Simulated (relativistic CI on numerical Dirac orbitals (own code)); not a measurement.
What each ingredient does to the levels of Lr²¹⁺

Base calculation: Dirac-Coulomb-Breit CI, orbitals from a KLI potential per configuration, model QED, unscaled Slater integrals.

Configuration list (outside the closed core [Xe] 4f14): 5d10 5f2 6s2, 5d10 5f3 6s, 5d10 5f2 6s 6p, 5d10 5f 6s2 6p, 5d10 5f 6s 6p2, 5d10 5f2 6s 6d, 5d10 5f 6s2 5g, 5d9 5f3 6s2, 5d10 5f 6s2 6d, 5d10 6s2 6p 6d, 5d10 5f3 6d, 5d10 6s2 6p2, 5d10 6s 6p3, 5d10 6s 6p2 6d, 5d10 6s2 6d2, 5d10 6s 6p 6d2, 5d10 6s 6d3. Double excitations out of closed p, d and f shells are left out; levels of such configurations are missing from the list, as are those of other unlisted configurations, and high levels can miss mixing partners.

Variants: (1) Breit term removed; (2) configuration mixing switched off. Shifts of the energy above 5d10 5f2 6s2 3H_4, in cm⁻¹, for the lowest level and the first level of each name with at least 55 % of one term (blank where a level changes its place among those of its configuration and J or its character, or is not in the variant):

```tsv
Level	Base	Δ(1)	Δ(2)
5d10 5f2 6s2 3H_4	0.0	0.0	0.0
5d10 5f2 6s2 3F_2	12837.0	-80.2	+733.4
5d10 5f2 6s2 3H_5	31025.3	+1105.2	-98.5
5d10 5f2 6s2 3F_3	38949.3	+972.0	+301.5
5d10 5f2 6s2 3P_0	49361.8	-102.3	+1569.6
5d10 5f2 6s2 3H_6	52276.0	+1593.9	+54.6
5d10 5f2 6s2 3P_1	68602.9	+821.4	+875.0
5d10 5f2 6s2 3F_4	72761.4	+2105.9	+168.1
5d10 5f2 6s2 1I_6	78307.3	+1880.4	+325.0
5d10 5f3 6s 5I°_4	96882.3	+3736.7	-30.8
5d10 5f3 6s 5I°_5	106803.5	+3917.7	+16.3
5d10 5f3 6s 5F°_1	122079.1	+3589.3	+1296.6
5d10 5f3 6s 5I°_6	127389.6	+4910.3	-213.1
5d10 5f3 6s 5G°_2	135032.2	+3687.4	+1027.4
```

At this charge transitions that keep the count of f electrons are usually good to a few per cent. Terms inside the open d or f shell come out 10 to 20 % too wide with unscaled integrals. Levels that differ in their count of f electrons can be misplaced by several ten thousand cm⁻¹, since the correlation energy of f electrons is missing or only estimated; rates across such gaps can be off by orders of magnitude.

Ionisation energy from one configuration of each of the two ions, the ground ones as tabulated or assumed: base 467.657 eV. The NIST ASD value (theoretical) is 487 ± 25 eV.

LS names give the leading component of a level, which can be under half, so a name can repeat, a term be missing and a line seem to break the LS rules.

Time and hardware: 3 timed runs behind this took 2.7 to 3.6 s of wall time each, on one thread of Arm Neoverse N1. The hosts were shared with other jobs.
